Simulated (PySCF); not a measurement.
Species: (H2Al-mu-OMe)2, C₂H₁₀Al₂O₂.
Bonds: Al1–O4, Al1–O9, O4–C5, O4–Al6, Al6–O9, O9–C10. Hydrogens: H2, H3 on Al1; H11, H12, H13 on C5; H7, H8 on Al6; H14, H15, H16 on C10.

Method: TDDFT PBE0/def2-SVPD, vertical, gas phase, core orbitals frozen in the response (PySCF). The structure is a single PBE0-D3(BJ)/def2-SVP conformer in the gas phase; no vibrational or solvent corrections.

Each state is given a Gaussian of 0.5 eV full width at half maximum, with ε(max) = 2.175×10⁸ f / Δν̃ (Δν̃ the width in cm⁻¹). The width is an assumption, not a result. The curve ends short of the highest state used, and states not computed would add to its high-energy end.

```json
{"λ (nm)": "164.2", "ε (L mol⁻¹ cm⁻¹)": "1124"}
{"λ (nm)": "165.6", "ε (L mol⁻¹ cm⁻¹)": "966"}
{"λ (nm)": "167.0", "ε (L mol⁻¹ cm⁻¹)": "1108"}
{"λ (nm)": "168.5", "ε (L mol⁻¹ cm⁻¹)": "1548"}
{"λ (nm)": "169.9", "ε (L mol⁻¹ cm⁻¹)": "2191"}
{"λ (nm)": "171.3", "ε (L mol⁻¹ cm⁻¹)": "3017"}
{"λ (nm)": "172.7", "ε (L mol⁻¹ cm⁻¹)": "3953"}
{"λ (nm)": "174.1", "ε (L mol⁻¹ cm⁻¹)": "4890"}
{"λ (nm)": "175.6", "ε (L mol⁻¹ cm⁻¹)": "5742"}
{"λ (nm)": "177.0", "ε (L mol⁻¹ cm⁻¹)": "6258"}
{"λ (nm)": "178.4", "ε (L mol⁻¹ cm⁻¹)": "6413"}
{"λ (nm)": "179.8", "ε (L mol⁻¹ cm⁻¹)": "6186"}
{"λ (nm)": "181.2", "ε (L mol⁻¹ cm⁻¹)": "5625"}
{"λ (nm)": "182.7", "ε (L mol⁻¹ cm⁻¹)": "4767"}
{"λ (nm)": "184.1", "ε (L mol⁻¹ cm⁻¹)": "3858"}
{"λ (nm)": "185.5", "ε (L mol⁻¹ cm⁻¹)": "2960"}
{"λ (nm)": "186.9", "ε (L mol⁻¹ cm⁻¹)": "2159"}
{"λ (nm)": "188.3", "ε (L mol⁻¹ cm⁻¹)": "1499"}
{"λ (nm)": "189.7", "ε (L mol⁻¹ cm⁻¹)": "993"}
{"λ (nm)": "191.2", "ε (L mol⁻¹ cm⁻¹)": "608"}
{"λ (nm)": "192.6", "ε (L mol⁻¹ cm⁻¹)": "368"}
{"λ (nm)": "194.0", "ε (L mol⁻¹ cm⁻¹)": "214"}
{"λ (nm)": "195.4", "ε (L mol⁻¹ cm⁻¹)": "120"}
{"λ (nm)": "196.8", "ε (L mol⁻¹ cm⁻¹)": "64"}
{"λ (nm)": "198.3", "ε (L mol⁻¹ cm⁻¹)": "32"}
{"λ (nm)": "199.7", "ε (L mol⁻¹ cm⁻¹)": "16"}
{"λ (nm)": "201.1", "ε (L mol⁻¹ cm⁻¹)": "8"}
{"λ (nm)": "202.5", "ε (L mol⁻¹ cm⁻¹)": "4"}
{"λ (nm)": "203.9", "ε (L mol⁻¹ cm⁻¹)": "2"}
{"λ (nm)": "205.3", "ε (L mol⁻¹ cm⁻¹)": "1"}
{"λ (nm)": "206.8", "ε (L mol⁻¹ cm⁻¹)": "1"}
{"λ (nm)": "208.2", "ε (L mol⁻¹ cm⁻¹)": "1"}
{"λ (nm)": "209.6", "ε (L mol⁻¹ cm⁻¹)": "1"}
{"λ (nm)": "211.0", "ε (L mol⁻¹ cm⁻¹)": "1"}
{"λ (nm)": "212.4", "ε (L mol⁻¹ cm⁻¹)": "1"}
{"λ (nm)": "213.9", "ε (L mol⁻¹ cm⁻¹)": "1"}
{"λ (nm)": "215.3", "ε (L mol⁻¹ cm⁻¹)": "0"}
{"λ (nm)": "216.7", "ε (L mol⁻¹ cm⁻¹)": "0"}
{"λ (nm)": "218.1", "ε (L mol⁻¹ cm⁻¹)": "0"}
{"λ (nm)": "219.5", "ε (L mol⁻¹ cm⁻¹)": "0"}
{"λ (nm)": "221.0", "ε (L mol⁻¹ cm⁻¹)": "0"}
{"λ (nm)": "222.4", "ε (L mol⁻¹ cm⁻¹)": "0"}
{"λ (nm)": "223.8", "ε (L mol⁻¹ cm⁻¹)": "0"}
{"λ (nm)": "225.2", "ε (L mol⁻¹ cm⁻¹)": "0"}
{"λ (nm)": "226.6", "ε (L mol⁻¹ cm⁻¹)": "0"}
{"λ (nm)": "228.0", "ε (L mol⁻¹ cm⁻¹)": "0"}
{"λ (nm)": "229.5", "ε (L mol⁻¹ cm⁻¹)": "0"}
{"λ (nm)": "230.9", "ε (L mol⁻¹ cm⁻¹)": "0"}
{"λ (nm)": "232.3", "ε (L mol⁻¹ cm⁻¹)": "0"}
{"λ (nm)": "233.7", "ε (L mol⁻¹ cm⁻¹)": "0"}
{"λ (nm)": "235.1", "ε (L mol⁻¹ cm⁻¹)": "0"}
{"λ (nm)": "236.6", "ε (L mol⁻¹ cm⁻¹)": "0"}
{"λ (nm)": "238.0", "ε (L mol⁻¹ cm⁻¹)": "0"}
{"λ (nm)": "239.4", "ε (L mol⁻¹ cm⁻¹)": "0"}
{"λ (nm)": "240.8", "ε (L mol⁻¹ cm⁻¹)": "0"}
{"λ (nm)": "242.2", "ε (L mol⁻¹ cm⁻¹)": "0"}
```

Q: Where are the band maxima, and which computed states make them?

A: 178 nm (6.96 eV), ε about 6400, made up of S3 (94%) (ε in L mol⁻¹ cm⁻¹; maxima over ε = 5, shares over 10%). At its high-energy end, 7.55 eV, the curve is still rising (ε about 1100, from S6 and S13). The states used: S1 5.87 eV (f 0.0000); S2 6.26 eV (f 0.0000); S3 6.94 eV (f 0.112); S4 7.13 eV (f 0.0039); S5 7.14 eV (f 0.0018); S6 7.25 eV (f 0.0083); S7 7.33 eV (f 0.0004); S8 7.34 eV (f 0.0001); S9 7.48 eV (f 0.0002); S10 7.50 eV (f 0.0000); S11 7.82 eV (f 0.0014); S12 7.95 eV (f 0.0002); S13 8.01 eV (f 0.147); S14 8.15 eV (f 0.0000).

Q: Does any computed singlet lie in the visible range?

A: No computed singlet lies in the visible range (380 to 750 nm); the lowest, at 211 nm, stands 2.61 eV above its violet end (3.26 eV).

Q: Coming from long wavelengths, where does ε first pass 100 L mol⁻¹ cm⁻¹?

A: At about 196 nm (6.33 eV), 0.46 eV above S1.

Q: What would ε be at 6.96 eV, the highest of these maxima, with half the width (0.25 eV)?

A: About 12000 L mol⁻¹ cm⁻¹ against 6420, a factor of about 1.9; a lone state at its own centre would give exactly 2.

The vertical ionisation energy (ΔSCF) is 9.34 eV, 1.19 eV above S14.

Time: 2.0 min of wall time (grids of density and orbitals included); peak memory 1.0 GiB. Hardware: one thread, Arm Neoverse V2 (aarch64), no GPU, on a shared host.
